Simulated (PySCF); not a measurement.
Cl3OW (SMILES [O]=[W]([Cl])([Cl])[Cl]), doublet, geometry from GFN2-xTB (such geometries of metal compounds can be far from the true shape) (the multiplicity is a formal guess) (core potentials on W).

Input for PySCF:
```python
from pyscf import gto, scf, dft

mol = gto.M(
    atom='''
W     0.28656828   -0.07038010   -0.03063510
O     1.50254517   -0.78817977   -0.92455592
Cl    0.34907231    0.95494835    1.85934368
Cl   -0.89030423    1.25989863   -1.41292706
Cl   -1.41326304   -1.53757844    0.12202132
''',
    basis='def2-svp',
    ecp={'W': 'def2-svp'},
    spin=1,
    verbose=4,
)

mf = dft.UKS(mol)
mf.xc = 'tpss'
mf = mf.density_fit(auxbasis='def2-universal-jkfit')
mf.kernel()
mf.analyze()
```

**Question.** Estimate the total energy that DF-TPSS/def2-SVP run with PySCF returns for this input.

**Answer.** -1522.6959 Eh

**Question.** Give the dipole moment at the level DF-TPSS/def2-SVP.

**Answer.** 1.71 D

**Question.** What is the computed <S^2> (DF-TPSS/def2-SVP)?

**Answer.** 0.754

**Question.** What nuclear repulsion energy does DF-TPSS/def2-SVP give?

**Answer.** 406.1418 Eh

**Question.** Predict the HOMO energy from DF-TPSS/def2-SVP.

**Answer.** -5.20 eV

These values belong to the state on which the SCF converged, which isn't shown to be the lowest.

**Question.** Roughly what does it cost on one core?

**Answer.** very roughly 30 core-seconds.
